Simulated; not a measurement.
All-electron atom: No in [Rn] 5f14 6d0.5 7s1.5 (fractional occupations, a model configuration).

All-electron calculation, scalar-relativistic Kohn-Sham, PBE, spin-polarised, spherical densities, point nucleus; open shells are filled with parallel spins first (spin-orbit coupling, left out, can overturn this in heavy ions). Program: a radial shooting solver on a logarithmic mesh with Libxc functionals.

Energy parts (Ry):
| part | energy |
|---|---|
| total | -73184.8532 |
| kinetic | 91093.2171 |
| electron-nucleus | -189958.5228 |
| Hartree | 26824.9601 |
| exchange-correlation | -1144.5075 |

Orbitals (lengths in bohr, moments of r in powers of bohr; <r^-3> diverges for s and p1/2):
orbital,occ.,eigenvalue (Ry),<r^2>,<r^-3>
1s up,1,-11059.75,0.0001914,-
1s down,1,-11059.75,0.0001914,-
2s up,1,-2154.616,0.002822,-
2s down,1,-2154.616,0.002822,-
2p up,3,-1709.094,0.002707,74850
2p down,3,-1709.094,0.002707,74850
3s up,1,-560.9439,0.01817,-
3s down,1,-560.9440,0.01817,-
3p up,3,-440.2916,0.02052,18930
3p down,3,-440.2917,0.02052,18930
3d up,5,-353.3065,0.01727,1885
3d down,5,-353.3065,0.01727,1885
4s up,1,-150.9111,0.08212,-
4s down,1,-150.9110,0.08212,-
4p up,3,-111.7571,0.09940,5253
4p down,3,-111.7569,0.09940,5253
4d up,5,-78.60172,0.1073,486.2
4d down,5,-78.60152,0.1073,486.2
4f up,7,-45.50523,0.1006,112.7
4f down,7,-45.50514,0.1006,112.7
5s up,1,-34.84145,0.3316,-
5s down,1,-34.84157,0.3316,-
5p up,3,-22.23615,0.4332,1378
5p down,3,-22.23645,0.4332,1378
5d up,5,-10.78252,0.5824,107.5
5d down,5,-10.78276,0.5823,107.5
5f up,7,-0.44045,1.419,13.09
5f down,7,-0.43741,1.400,13.14
6s up,1,-4.71944,1.623,-
6s down,1,-4.71623,1.620,-
6p up,3,-1.90145,2.791,193.1
6p down,3,-1.89089,2.771,194.5
6d up,0.5,-0.04673,29.14,2.112
7s up,1,-0.33504,15.96,-
7s down,0.5,-0.29632,16.12,-

The highest occupied level is 6d up at -0.636 eV. Summed over all electrons, <r^2> = 90.93 bohr^2, which gives a Langevin (diamagnetic) susceptibility term of -72 x 10^-6 cm^3/mol. Spin moment in Bohr magnetons: 1.

Cost: the calculation behind this took 0.57 s (wall time) on one thread (processor not recorded).
